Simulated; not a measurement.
# Abstraction of Cl: CCl3F + C2H5ClIn → CCl2F + C2H5Cl2In

Species: CCl3F (trichlorofluoromethane) `FC(Cl)(Cl)Cl`, singlet; C2H5ClIn `C[CH2][In][Cl]`, doublet; CCl2F (dichlorofluoromethyl radical) `F[C](Cl)Cl`, doublet; C2H5Cl2In `C[CH2][In]([Cl])[Cl]`, singlet. A radical takes Cl: the energy is the difference in strength between the C–Cl bond broken and the In–Cl bond made.

Shapes, held fixed at every level: PBE0-D4/def2-TZVP. Flexible molecules stand in one conformer, not always the lowest. Programs: an electronic-structure code. Electronic energies: no zero-point or thermal term.

Task: Estimate ΔE of this reaction.

Result: The highest level, CCSD(T)/def2-TZVPP, gives ΔE = -72.4 kJ/mol; the levels span -119.4 to -53.9. The column of differences is taken from that level and isn't an error. No measured value is set beside it here. Spin contamination: C2H5ClIn (⟨S²⟩ up to 0.80). Open shells run unrestricted unless RO is named. For atoms past krypton def2 sets carry core potentials with scalar relativity. Correlated rows may include outer-core shells of In, which these sets cover unevenly. Core time is wall time times threads, on shared x86 and Arm servers, and rough.

```json
{"level": "HF/def2-TZVPP", "kind": "Hartree–Fock", "ΔE (kJ/mol)": "-119.4", "less CCSD(T)/def2-TZVPP": "-47.0", "core time (sum over the molecules)": "–"}
{"level": "PBE-D4/def2-TZVPP", "kind": "GGA", "ΔE (kJ/mol)": "-53.9", "less CCSD(T)/def2-TZVPP": "+18.5", "core time (sum over the molecules)": "43 s"}
{"level": "r2SCAN-D4/def2-TZVPP", "kind": "meta-GGA", "ΔE (kJ/mol)": "-73.0", "less CCSD(T)/def2-TZVPP": "-0.6", "core time (sum over the molecules)": "1.7 min"}
{"level": "PBE0-D4/def2-TZVPP", "kind": "global hybrid", "ΔE (kJ/mol)": "-68.8", "less CCSD(T)/def2-TZVPP": "+3.6", "core time (sum over the molecules)": "66 s"}
{"level": "B2PLYP/def2-TZVPP", "kind": "double hybrid", "ΔE (kJ/mol)": "-71.0", "less CCSD(T)/def2-TZVPP": "+1.4", "core time (sum over the molecules)": "86 s"}
{"level": "MP2/def2-TZVPP", "kind": "perturbation theory", "ΔE (kJ/mol)": "-67.9", "less CCSD(T)/def2-TZVPP": "+4.5", "core time (sum over the molecules)": "–"}
{"level": "CCSD(T)/def2-TZVPP", "kind": "coupled cluster or CI", "ΔE (kJ/mol)": "-72.4", "less CCSD(T)/def2-TZVPP": "0.0", "core time (sum over the molecules)": "2.9 min"}
```

Cost: 22 timed runs behind this (inputs of 4 to 10 atoms) took 1.7 to 34 s of wall time each (median 12 s), on 2 to 4 threads of AMD EPYC 7R13 or Arm Neoverse V1 (where recorded), plus one NVIDIA H100 GPU for 2 of the runs. For example: PBE-D4/def2-TZVPP single point (4 runs, 4 to 10 atoms), 1.7 to 8 s each on 2 to 4 threads; PBE0-D4/def2-TZVP vibrational analysis (2 runs, 4 to 5 atoms), 27 to 34 s each on 2 to 4 threads. Launch command of the longest: `dft run in.yaml --threads 4 --pin off --events-out ev --progress --plain --max-ram 10444MiB`. Each time covers all that its run computed. Some hosts and some GPUs were shared with other jobs. The program was a development build.
